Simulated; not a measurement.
A nudged elastic band was laid between two geometries of CH5GaO (8 atoms, charge 0, multiplicity 1).

These are results of an electronic-structure code, RKS PBE-D4/def2-SVP, not measurements.

| Quantity | Value |
| --- | --- |
| movable images | 5 |
| climbing image | yes |
| spring | 5.0 eV/Å² |
| optimiser | quadratic models (default) |
| start path | through a guess of the saddle point |
| force threshold | 0.05 eV/Å |
| iteration limit | 60 |
| end points | relaxed |

Initial state:

```xyz
8
Properties=species:S:1:pos:R:3
Ga 0.083 -0.186 0.309
H 0.163 -0.275 1.887
O 1.649 -0.260 -0.599
H 2.422 -0.348 -0.013
C -1.479 0.000 -0.868
H -2.202 -0.822 -0.694
H -2.005 0.955 -0.665
H -1.158 -0.016 -1.928
```

Final state:

```xyz
8
Properties=species:S:1:pos:R:3
Ga -0.970 -0.814 1.014
H 1.894 -0.434 0.926
O 1.177 0.120 0.562
H 1.323 0.130 -0.405
C -1.425 -0.095 -0.884
H -2.490 -0.259 -1.157
H -1.227 0.999 -0.961
H -0.810 -0.600 -1.668
```

Question: What changes between the two ends?

Answer: Bonds broken: Ga1–H2, Ga1–O3. Bonds formed: H2–O3. CH5GaO becomes CH3Ga + H2O.

Question: What energy profile does the band end with?

Answer: The forces met the threshold. The highest image is number 2 of 0 to 6, 2.24 eV above the first end and 1.25 eV above the last; the last end lies 0.99 eV above the first. Neighbouring images differ by up to 1.6 eV, so the band resolves the path poorly. A vibrational analysis at the climbing image gives 2 clearly imaginary modes (1113i, 42i cm⁻¹): a point of higher order, so a lower path passes nearby. The orbitals stay closed-shell, which can raise the energy where a bond breaks towards radicals; this wasn't checked here.

```csv
image,path coordinate (Å),energy (eV),Ga1–H2 (Å),Ga1–O3 (Å),H2–O3 (Å)
0,0.00,0.00,1.58,1.81,2.90
1,0.81,0.60,1.56,1.83,2.37
2,1.62,2.24,1.64,2.05,1.50
3,2.33,1.11,2.27,2.43,0.99
4,3.03,1.03,2.70,2.43,0.98
5,3.74,1.00,2.83,2.39,0.98
6,4.45,0.99,2.89,2.38,0.98
```

Question: What is the geometry of the highest image?

Answer: 
```xyz
8
Properties=species:S:1:pos:R:3
Ga -0.313 -0.308 0.598
H 1.117 -0.147 1.379
O 1.594 0.102 -0.018
H 2.135 -0.714 -0.050
C -1.589 -0.024 -0.906
H -2.368 -0.811 -0.951
H -2.092 0.956 -0.771
H -1.011 -0.006 -1.853
```

Time of the run: 71 s on 2 threads of Arm Neoverse V1 (shared host), peak memory 0.12 GiB.
